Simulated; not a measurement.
Reaction (isomerisation): `NC(F)O[SiH3]` → `CO[SiH](N)F`

Isolated molecules relaxed with PBE0-D4/def2-TZVP; ΔE leaves out vibrations. CCSD(T)/CBS is the MP2 limit (def2-TZVPP, def2-QZVPP) plus CCSD(T) − MP2 in def2-TZVPP, frozen cores. DFT in def2-TZVPP. B3LYP here is the variant with VWN-RPA as its local correlation; programs differ in this. One conformer a species, not always the lowest.

```json
{"level": "BLYP-D4", "ΔE (kcal/mol)": "-67.3", "difference from CCSD(T)/CBS": "4.5"}
{"level": "CAM-B3LYP-D4", "ΔE (kcal/mol)": "-69.3", "difference from CCSD(T)/CBS": "2.5"}
{"level": "ωB97X-V", "ΔE (kcal/mol)": "-67.1", "difference from CCSD(T)/CBS": "4.7"}
{"level": "PBE", "ΔE (kcal/mol)": "-64.5", "difference from CCSD(T)/CBS": "7.3"}
{"level": "B3LYP", "ΔE (kcal/mol)": "-68.8", "difference from CCSD(T)/CBS": "3.0"}
{"level": "CAM-B3LYP", "ΔE (kcal/mol)": "-69.1", "difference from CCSD(T)/CBS": "2.7"}
{"level": "CCSD(T)/def2-SVP", "ΔE (kcal/mol)": "-57.4", "difference from CCSD(T)/CBS": "14.4"}
{"level": "CCSD(T)/def2-TZVPP", "ΔE (kcal/mol)": "-69.6", "difference from CCSD(T)/CBS": "2.2"}
{"level": "HF/def2-QZVPP", "ΔE (kcal/mol)": "-71.8", "difference from CCSD(T)/CBS": "0.0"}
{"level": "MP2/def2-QZVPP", "ΔE (kcal/mol)": "-74.1", "difference from CCSD(T)/CBS": "-2.3"}
{"level": "CCSD(T)/CBS", "ΔE (kcal/mol)": "-71.8", "difference from CCSD(T)/CBS": "0"}
```

Largest T1 diagnostic among the species: 0.012.

From PBE to PBE0 (25 % exact exchange), in def2-TZVPP and without D4, ΔE moves by −2.3 kcal/mol. Leaving LDA and LC-ωPBE aside and taking each functional with its dispersion term where it has one, the values, not all of them listed here, spread over 6.8 kcal/mol, from BHLYP-D4 to revPBE-D4. LDA lies +1.3 kcal/mol from PBE without D4.

CCSD(T)/CBS has its own doubt, a few kJ/mol and more with outer-core shells, so smaller differences from it don't rank the levels.

Wall times of runs on species here (11 atoms): BLYP-D4/def2-TZVPP single point (2 runs), 1.4 to 1.7 s each; PBE0-D4/def2-TZVPP single point (2 runs), 1.5 to 2.2 s each; LC-wPBE/def2-TZVPP single point, 2 s; CCSD(T)/def2-SVP single point (2 runs), 3.2 to 3.9 s each; MP2/def2-QZVPP single point (2 runs), 16 to 18 s each; PBE0-D4/def2-TZVP vibrational analysis (2 runs), 87 s to 1.9 min each. They ran on 4 threads of Arm Neoverse V2 (where recorded). Some hosts were shared, and the program was a development build.
